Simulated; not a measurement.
The numbers below are computed, except where a source is named.
Species: Am XVII. Configuration: [Xe] 4f14 5d10 6s1. Code: a radial shooting solver on a logarithmic mesh with Libxc functionals. Model: Dirac Kohn-Sham, PBE, spin-unpolarised, spherical densities, finite nucleus; Fermi nuclear charge, rms radius 5.9048 fm.

Normalised radial functions P(r) = r R(r) (large component), r in bohr:

| r | 5s1/2 | 5f5/2 |
|---|---|---|
| 0.0009274 | 0.1607 | 0.0000 |
| 0.001237 | 0.1906 | 0.0000 |
| 0.001637 | 0.2220 | 0.0000 |
| 0.002165 | 0.2539 | 0.0000 |
| 0.002865 | 0.2831 | 0.0000 |
| 0.003791 | 0.3044 | 0.0000 |
| 0.005016 | 0.3102 | 0.0000 |
| 0.00669 | 0.2888 | 0.0001 |
| 0.008852 | 0.2289 | 0.0002 |
| 0.01171 | 0.1198 | 0.0004 |
| 0.0155 | -0.0401 | 0.0011 |
| 0.0205 | -0.2317 | 0.0030 |
| 0.02713 | -0.4019 | 0.0074 |
| 0.03618 | -0.4599 | 0.0185 |
| 0.04788 | -0.3048 | 0.0427 |
| 0.06335 | 0.0756 | 0.0924 |
| 0.08382 | 0.5092 | 0.1834 |
| 0.1109 | 0.6358 | 0.3260 |
| 0.1467 | 0.1786 | 0.5021 |
| 0.1957 | -0.6276 | 0.6400 |
| 0.259 | -0.9013 | 0.6022 |
| 0.3426 | -0.1423 | 0.2867 |
| 0.4533 | 1.0513 | -0.2751 |
| 0.5998 | 1.5610 | -0.8637 |
| 0.8 | 1.1009 | -1.1737 |
| 1.059 | 0.4296 | -1.0274 |
| 1.401 | 0.0876 | -0.5981 |
| 1.853 | 0.0081 | -0.2129 |
| 2.452 | 0.0003 | -0.0394 |
| 3.244 | 0.0000 | -0.0031 |

5s1/2: eigenvalue -642.00 eV, 4 radial nodes at r = 0.0145, 0.0604, 0.157, 0.354 bohr, <r> = 0.619 bohr, 90 % of the charge inside 0.871 bohr. 5f5/2 (empty): eigenvalue -269.44 eV, 1 radial node at r = 0.399 bohr, <r> = 0.921 bohr, 90 % of the charge inside 1.35 bohr.

The run behind this took 0.2 s of wall time on one thread (processor not recorded).
